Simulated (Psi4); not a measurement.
H5B3N3, charge -1, singlet, geometry from GFN2-xTB (a state made from the parent by changing its charge) (a gas-phase anion, which may not be bound at this level); B3LYP/STO-3G run with Psi4 1.11.

Input for Psi4:
```
memory 2 GB

molecule mol {
-1 1
  B    -0.902820    1.081641    0.285051
  N    -1.494872   -0.140624    0.030588
  B    -0.696164   -1.232059   -0.252333
  N     0.767415   -1.107959   -0.285383
  B     1.386821    0.130460   -0.028377
  N     0.558352    1.232676    0.258256
  H    -1.522909    2.090067    0.541508
  H    -1.127277   -2.339374   -0.487280
  H     1.334872   -1.920615   -0.494896
  H     2.587476    0.243407   -0.052945
  H     0.972392    2.137662    0.447685
}

set basis sto-3g
set reference rks

energy('b3lyp')
print_variables()
```

Q: Predict the main parts of the log of this Psi4 run.

A: 
```
   => Loading Basis Set <=

    Name: STO-3G
    Role: ORBITAL
    Keyword: BASIS

         ---------------------------------------------------------
                                   SCF
               by Justin Turney, Rob Parrish, Andy Simmonett
                          and Daniel G. A. Smith
                              RKS Reference
         ---------------------------------------------------------

  ==> Geometry <==

    Molecular point group: c1
    Full point group: C1

    Geometry (in Angstrom), charge = -1, multiplicity = 1:

       Center              X                  Y                   Z               Mass
    ------------   -----------------  -----------------  -----------------  -----------------
         B           -0.872328575001     1.084509158093     0.284426986796    11.009305360000
         N           -1.464380575001    -0.137755841907     0.029963986796    14.003074004430
         B           -0.665672575001    -1.229190841907    -0.252957013204    11.009305360000
         N            0.797906424999    -1.105090841907    -0.286007013204    14.003074004430
         B            1.417312424999     0.133328158093    -0.029001013204    11.009305360000
         N            0.588843424999     1.235544158093     0.257631986796    14.003074004430
         H           -1.492417575001     2.092935158093     0.540883986796     1.007825032230
         H           -1.096785575001    -2.336505841907    -0.487904013204     1.007825032230
         H            1.365363424999    -1.917746841907    -0.495520013204     1.007825032230
         H            2.617967424999     0.246275158093    -0.053569013204     1.007825032230
         H            1.002883424999     2.140530158093     0.447060986796     1.007825032230

  Running in c1 symmetry.

  Rotational constants: A =      0.18456  B =      0.18207  C =      0.09165 [cm^-1]
  Rotational constants: A =   5533.05842  B =   5458.18126  C =   2747.68240 [MHz]
  Nuclear repulsion =  188.810052583654397

  Charge       = -1
  Multiplicity = 1
  Electrons    = 42
  Nalpha       = 21
  Nbeta        = 21

  ==> Algorithm <==

  SCF Algorithm Type is DF.
  DIIS enabled.
  MOM disabled.
  Fractional occupation disabled.
  Guess Type is SAD.
  Energy threshold   = 1.00e-06
  Density threshold  = 1.00e-06
  Integral threshold = 1.00e-12

  ==> Primary Basis <==

  Basis Set: STO-3G
    Blend: STO-3G
    Number of shells: 23
    Number of basis functions: 35
    Number of Cartesian functions: 35
    Spherical Harmonics?: true
    Max angular momentum: 1

  ==> DFT Potential <==

   => LibXC <=

    Version 7.1.2
    S. Lehtola, C. Steigemann, M. J. T. Oliveira, and M. A. L. Marques,  SoftwareX 7, 1–5 (2018) (10.1016/j.softx.2017.11.002)

   => Composite Functional: B3LYP <=

    B3LYP Hyb-GGA Exchange-Correlation Functional

    P. J. Stephens, F. J. Devlin, C. F. Chabalowski, and M. J. Frisch,  J. Phys. Chem. 98, 11623 (1994) (10.1021/j100096a001)

    Deriv               =              1
    GGA                 =           TRUE
    Meta                =          FALSE

    Exchange Hybrid     =           TRUE
    MP2 Hybrid          =          FALSE

   => Exchange Functionals <=

    0.0800   Slater exchange
    0.7200         Becke 88

   => Exact (HF) Exchange <=

    0.2000               HF

   => Correlation Functionals <=

    0.1900   Vosko, Wilk & Nusair (VWN5_RPA)
    0.8100   Lee, Yang & Parr

   => LibXC Density Thresholds  <==

    XC_HYB_GGA_XC_B3LYP:  1.00E-15

   => Molecular Quadrature <=

    Radial Scheme          =       TREUTLER
    Pruning Scheme         =           NONE
    Nuclear Scheme         =       TREUTLER

    Blocking Scheme        =         OCTREE
    BS radius alpha        =              1
    Pruning alpha          =              1
    Radial Points          =             75
    Spherical Points       =            302
    Total Points           =         230220
    Total Blocks           =           1756
[...]
    Keyword: DF_BASIS_SCF

  ==> Integral Setup <==

  SCF_SUBTYPE=INCORE selected. In-core MEM_DF algorithm will be used.
  Using in-core AOs.

  ==> MemDFJK: Density-Fitted J/K Matrices <==

    J tasked:                   Yes
    K tasked:                   Yes
    wK tasked:                   No
    Algorithm:                 Core
    Schwarz Cutoff:           1E-12
    Mask sparsity (%):       0.9796
    Fitting Condition:        1E-10

   => Auxiliary Basis Set <=

  Basis Set: (STO-3G AUX)
    Blend: DEF2-UNIVERSAL-JKFIT
    Number of shells: 180
    Number of basis functions: 546
    Number of Cartesian functions: 646
    Spherical Harmonics?: true
    Max angular momentum: 4

  Minimum eigenvalue in the overlap matrix is 2.1000920483E-01.
  Reciprocal condition number of the overlap matrix is 8.3524405450E-02.
    Using symmetric orthogonalization.

  ==> Pre-Iterations <==

  SCF Guess: Superposition of Atomic Densities via on-the-fly atomic UHF (no occupation information).

   -------------------------
    Irrep   Nso     Nmo
   -------------------------
     A         35      35
   -------------------------
    Total      35      35
   -------------------------

  ==> Iterations <==

                           Total Energy        Delta E     RMS |[F,P]|

   @DF-RKS iter SAD:  -236.24406062159358   -2.36244e+02   0.00000e+00
   @DF-RKS iter   1:  -238.73657677311763   -2.49252e+00   1.27595e-02 ADIIS/DIIS
   @DF-RKS iter   2:  -238.55049369950407    1.86083e-01   2.06978e-02 ADIIS/DIIS
   @DF-RKS iter   3:  -238.87244613363217   -3.21952e-01   1.82962e-03 ADIIS/DIIS
   @DF-RKS iter   4:  -238.87429565454022   -1.84952e-03   8.76232e-04 ADIIS/DIIS
   @DF-RKS iter   5:  -238.87484592108348   -5.50267e-04   9.64410e-05 DIIS
   @DF-RKS iter   6:  -238.87485490762816   -8.98654e-06   1.51402e-05 DIIS
   @DF-RKS iter   7:  -238.87485509472788   -1.87100e-07   2.00255e-06 DIIS
   @DF-RKS iter   8:  -238.87485509876069   -4.03281e-09   3.62925e-07 DIIS
  Energy and wave function converged.

  ==> Post-Iterations <==

   Electrons on quadrature grid:
      Ntotal   =   42.0000204377 ; deviation = 2.044e-05

    Orbital Energies [Eh]
    ---------------------

    Doubly Occupied:

[...]
    Virtual:

[...]
    Final Occupation by Irrep:
              A
    DOCC [    21 ]
    NA   [    21 ]
    NB   [    21 ]

  @DF-RKS Final Energy:  -238.87485509876069

   => Energetics <=

    Nuclear Repulsion Energy =            188.8100525836543966
    One-Electron Energy =                -708.9430136307860266
    Two-Electron Energy =                 309.9711863528616504
    DFT Exchange-Correlation Energy =     -28.7130804044907073
    Empirical Dispersion Energy =           0.0000000000000000
    VV10 Nonlocal Energy =                  0.0000000000000000
    Total Energy =                       -238.8748550987606905

Computation Completed

Properties will be evaluated at   0.000000,   0.000000,   0.000000 [a0]

Properties computed using the SCF density matrix

 Multipole Moments:

 ------------------------------------------------------------------------------------
     Multipole            Electronic (a.u.)      Nuclear  (a.u.)        Total (a.u.)
 ------------------------------------------------------------------------------------

 L = 1.  Multiply by 2.5417464519 to convert [e a0] to [Debye]
 Dipole X            :         -0.8215194            2.3624457            1.5409263
 Dipole Y            :         -0.0772799            0.2222365            0.1449566
 Dipole Z            :          0.0168092           -0.0483402           -0.0315310
 Magnitude           :                                                    1.5480506

 ------------------------------------------------------------------------------------

  Variable Map:
  ----------------------------------------------------------------------------
[...]
  Array Variable Map:
  ----------------------------------------------------------------------------
[...]
[...]
```
